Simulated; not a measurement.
Task: Coherent X-ray form factor from a spherical all-electron density. Method: Dirac Kohn-Sham, BLYP, spin-unpolarised, spherical densities, finite nucleus; Fermi nuclear charge, rms radius of each element as measured or else 0.836 A^(1/3) + 0.57 fm; computed with a radial shooting solver on a logarithmic mesh with Libxc functionals.

sin(theta)/lambda (1/angstrom),f0 (electrons)
0.05,97.395
0.1,95.635
0.15,92.878
0.2,89.354
0.25,85.323
0.3,81.039
0.4,72.530
0.5,64.913
0.6,58.517
0.8,48.848
1,41.938
1.25,35.522
1.5,30.498
2,22.687

The species is in the configuration that NIST lists as its ground one. Which atom or ion scatters so?

Result: The seaborgium ion Sg8+, [Rn] 5f12. Extrapolating in s^2 from the first two rows gives f0(0) = 98.0, near the electron count 98; among species with that count, the fall with angle is slower the higher Z, and the table is that of Z = 106; from so few rows the species is fixed only to a neighbour or two.

Run time: the calculation behind this took 0.26 s of wall time on one thread (processor not recorded).
